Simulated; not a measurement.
Ideal-gas functions of AlH4NO2 (`[NH2][Al]([OH])[OH]`) at 800 K and 1 bar, from a frequency run at PBE0-D4/def2-TZVP.

Molar mass 77.02 g/mol, point group Cs (symmetry number 1), electronic degeneracy 1, moments of inertia 76.851, 81.82, 158.671 u Å². Harmonic wavenumbers (cm⁻¹, unscaled): 204, 223, 227, 284, 311, 342, 365, 595, 643, 670, 708, 914, 938, 1566, 3624, 3715, 3972, 3980.

Use S(trans) = R[1.5 ln M + 2.5 ln T − 1.1517]; rotational temperatures θ = 24.2544 K / I; S(rot) = R[ln(√π/σ · √(T³/θAθBθC)) + 1.5]; for each mode x = 1.438777 ν̃/T, S = R[x/(eˣ − 1) − ln(1 − e⁻ˣ)] and H = RT x/(eˣ − 1); 1 cm⁻¹ = 0.0119627 kJ/mol; R = 8.31446 J/(mol·K).

Task: By hand: the entropy, in J/(mol·K).

Result: Translation 183.5. Rotation: θ = 0.3156, 0.2964, 0.1529 K, giving 118.3. Vibration, mode by mode: 16.70, 15.97, 15.82, 13.99, 13.25, 12.49, 11.96, 8.14, 7.55, 7.25, 6.85, 5.06, 4.89, 2.00, 0.09, 0.08, 0.05, 0.05, in all 142.2. Electronic 0.0. Sum 444.0 J/(mol·K).

Task: By hand: H − E and G − E in kJ/mol, counted from the electronic energy.

Result: Zero-point energy ½ × 23281 × 0.0119627 = 139.3; thermal vibration 56.4; translation, rotation and pV give 4 RT = 26.6. H − E = 222.3 kJ/mol, and G − E = 222.3 − 800 × 444.0/1000 = -132.9 kJ/mol.

Vibration gives 32 % of the entropy. The sum counts one conformer and one mirror image; others add a mixing term.

Wall times of runs on this molecule (8 atoms): PBE0-D4/def2-TZVP relaxation, 27 s; PBE0-D4/def2-TZVP vibrational analysis, 99 s. They ran on 2 threads of AMD EPYC 7R13. The hosts were shared with other jobs. The program was a development build.
